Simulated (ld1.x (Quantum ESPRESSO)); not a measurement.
## Fr: PAW pseudisation with LDA (PZ), scalar-relativistic reference atom.

* Element: francium
* Generator: ld1.x (Quantum ESPRESSO) 7.5
* Type: PAW
* Functional: LDA (PZ)
* Relativity: scalar-relativistic
* Frozen core: [Rn]
* Valence charge: 1
* Reference configuration: 6d0.5 7s0.5 7p0
* Partial waves: 7s (bound): rcut 2.55, rcutus 3.40 bohr; 7s channel at 1.15 Ry: rcut 2.55, rcutus 3.40 bohr; 7p (bound, empty): rcut 4.05, rcutus 4.65 bohr; 7p channel at 3.55 Ry: rcut 4.05, rcutus 4.65 bohr; 6d (bound): rcut 3.65, rcutus 4.55 bohr; 6d channel at 0.25 Ry: rcut 3.65, rcutus 4.55 bohr
* Local potential: all-electron potential smoothed inside 3.45 bohr (lloc = -2)
* Core correction: Bessel-smoothed model core inside 3.35 bohr
* Augmentation charge: PSQ, radius 2.25 bohr

All-electron outer shells of the reference configuration (LDA (PZ), scalar-relativistic, ld1.x):

```csv
shell,level (eV),outermost node (bohr),outermost maximum (bohr)
6s,-28.97,0.88,1.58
6p,-12.61,1.01,1.93
7s,-2.50,2.11,4.47
7p,-0.84,2.80,7.00
6d,-0.51,1.29,4.20
```

(1) Is a potential produced?

## Answers

(1) No. ld1.x (Quantum ESPRESSO) 7.5 stopped with "new_paw_hamiltonian: negative rho": the spherical valence density built from the smooth waves and the augmentation charge turned negative at some radius.

The run behind this lasted 0.71 s of wall time on one thread (processor not recorded).
